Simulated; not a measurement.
The uranium ion U+, 91 electrons, occupied as [Rn] 5f4 6d1 (not the ground configuration).

All-electron calculation, scalar-relativistic Kohn-Sham, PBE, spin-unpolarised, spherical densities, point nucleus. Program: a radial shooting solver on a logarithmic mesh with Libxc functionals.

Energy parts (Ry):
part                        energy
total                  -55957.5392
kinetic                 65901.8699
electron-nucleus      -141730.1595
Hartree                 20814.6831
exchange-correlation     -943.9327

Orbitals (lengths in bohr, moments of r in powers of bohr):
| orbital | occ. | eigenvalue (Ry) | <r^4> | <r^2> |
|---|---|---|---|---|
| 1s | 2 | -8534.094 | 1.951e-07 | 0.0002612 |
| 2s | 2 | -1595.704 | 0.00002674 | 0.003904 |
| 2p | 6 | -1324.716 | 0.00002441 | 0.003496 |
| 3s | 2 | -402.9268 | 0.0009437 | 0.02501 |
| 3p | 6 | -327.7439 | 0.001128 | 0.02685 |
| 3d | 10 | -262.7701 | 0.0008713 | 0.02236 |
| 4s | 2 | -102.7319 | 0.01909 | 0.1156 |
| 4p | 6 | -78.18811 | 0.02658 | 0.1350 |
| 4d | 10 | -53.56343 | 0.03345 | 0.1474 |
| 4f | 14 | -27.46099 | 0.03874 | 0.1473 |
| 5s | 2 | -22.87204 | 0.3465 | 0.4972 |
| 5p | 6 | -15.30175 | 0.5749 | 0.6342 |
| 5d | 10 | -7.35935 | 1.205 | 0.8907 |
| 5f | 4 | -0.41317 | 35.12 | 3.458 |
| 6s | 2 | -3.68672 | 8.810 | 2.470 |
| 6p | 6 | -1.92808 | 22.77 | 3.877 |
| 6d | 1 | -0.45840 | 280.1 | 12.40 |

The highest occupied level is 5f at -5.621 eV. The density falls to 0.001 e/bohr^3 at r = 4.41 bohr.

Timing: the calculation behind this took 0.22 s of wall time on one thread (processor not recorded).
